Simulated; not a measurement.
`C#[C][AlH][NH2]` + `[AlH2][N]([SiH3])[SiH3]` → `C#[C][AlH2]` + `[NH2][AlH][N]([SiH3])[SiH3]`  (redistribution)

Isolated molecules relaxed with PBE0-D4/def2-TZVP; ΔE leaves out vibrations. CBS: MP2 limit from def2 TZ/QZ plus the TZ coupled-cluster correction, frozen cores. Functionals use def2-TZVPP. One conformer a species, not always the lowest.

`C#[C][AlH][NH2]`:

Cartesian coordinates in Å:
```
C 1.760 -1.481 -0.996
C 0.752 -0.910 -0.645
Al -0.856 -0.033 -0.112
N -0.708 1.335 0.986
H 2.648 -1.985 -1.306
H -2.278 -0.488 -0.617
H 0.163 1.685 1.351
H -1.480 1.877 1.338
```

`[AlH2][N]([SiH3])[SiH3]`:

Z-matrix (Å, degrees):
```
Si
N 1 1.738
H 1 1.489 2 110.8
H 1 1.489 2 110.8 3 -119.4
H 1 1.485 2 109.2 3 120.3
Si 2 1.738 1 117.8 3 60.0
Al 2 1.796 1 121.1 3 -120.1
H 6 1.485 2 109.2 1 -179.7
H 6 1.489 2 110.8 1 -59.4
H 6 1.489 2 110.8 1 60.0
H 7 1.580 2 117.9 1 -179.8
H 7 1.580 2 117.9 1 0.2
```

`C#[C][AlH2]`:

```xyz
6

C     1.145    0.207    1.420
C     0.389    0.071    0.484
Al   -0.799   -0.145   -0.990
H     1.811    0.328    2.245
H    -0.432   -1.189   -2.117
H    -2.115    0.728   -1.041
```

`[NH2][AlH][N]([SiH3])[SiH3]`:

```xyz
14

N    -0.151   -0.129    2.670
Al   -0.969   -0.372    1.127
N    -0.092   -0.031   -0.406
Si   -0.877   -0.230   -1.938
Si    1.545    0.532   -0.424
H     0.805    0.158    2.800
H    -0.595   -0.284    3.560
H    -2.460   -0.879    1.090
H    -0.364   -1.420   -2.671
H    -0.643    0.962   -2.800
H    -2.338   -0.396   -1.722
H     2.210    0.197    0.864
H     1.628    2.006   -0.617
H     2.301   -0.114   -1.533
```

| level | ΔE (kJ/mol) | difference from CCSD(T)/CBS |
| --- | --- | --- |
| PBE-D4 | 7.3 | 1.3 |
| ωB97X-V | 5.8 | -0.2 |
| HF/def2-TZVPP | 4.8 | -1.2 |
| SCS-MP2/def2-TZVPP | 6.3 | 0.3 |
| CCSD(T)/def2-TZVPP | 6.2 | 0.2 |
| HF/def2-QZVPP | 4.9 | -1.1 |
| SCS-MP2/def2-QZVPP | 6.1 | 0.1 |
| HF/CBS(def2) | 4.9 | -1.1 |
| MP2/CBS(def2) | 5.9 | -0.1 |
| CCSD/CBS(def2) | 5.7 | -0.3 |
| CCSD(T)/CBS | 6.0 | 0 |

Largest T1 diagnostic among the species: 0.013.

CCSD(T)/CBS has its own doubt, a few kJ/mol and more with outer-core shells, so smaller differences from it don't rank the levels.

Wall-clock times of runs on species here (6 to 14 atoms): PBE-D4/def2-TZVPP single point (4 runs), 1.4 to 4.1 s each; PBE0-D4/def2-TZVPP single point (4 runs), 1.2 to 6 s each; wB97X-V/def2-TZVPP single point (4 runs), 4.5 to 13 s each; PBE0-D4/def2-TZVP relaxation (4 runs), 7.5 to 82 s each; CCSD(T)/def2-TZVPP single point (4 runs), 8 s to 19 min each; PBE0-D4/def2-TZVP vibrational analysis (3 runs), 36 to 94 s each. They ran on 2 to 4 threads of Arm Neoverse V1 or Intel Xeon 6975P-C (where recorded). Some hosts were shared, and the program was a development build.
